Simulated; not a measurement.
The numbers below are computed, except where a source is named.
Ta26+, configuration [Kr] 4d9.75 4f1 5p0.25 (fractional occupations, a model configuration). Code: a radial shooting solver on a logarithmic mesh with Libxc functionals. Model: scalar-relativistic Kohn-Sham, exchange-only B88, spin-polarised, spherical densities, point nucleus; open shells are filled with parallel spins first (spin-orbit coupling, left out, can overturn this in heavy ions).

X-ray form factor f0, the Fourier transform of the density (f0(0) = 47):

sin(theta)/lambda (1/angstrom)  f0 (electrons)
0.05                                    46.899
0.1                                     46.599
0.15                                    46.106
0.2                                     45.430
0.25                                    44.586
0.3                                     43.592
0.4                                     41.230
0.5                                     38.516
0.6                                     35.625
0.8                                     29.919
1                                       25.003
1.25                                    20.459
1.5                                     17.471
2                                       13.845

Run time: the run behind this needed 0.13 s (wall time) on one thread (processor not recorded).
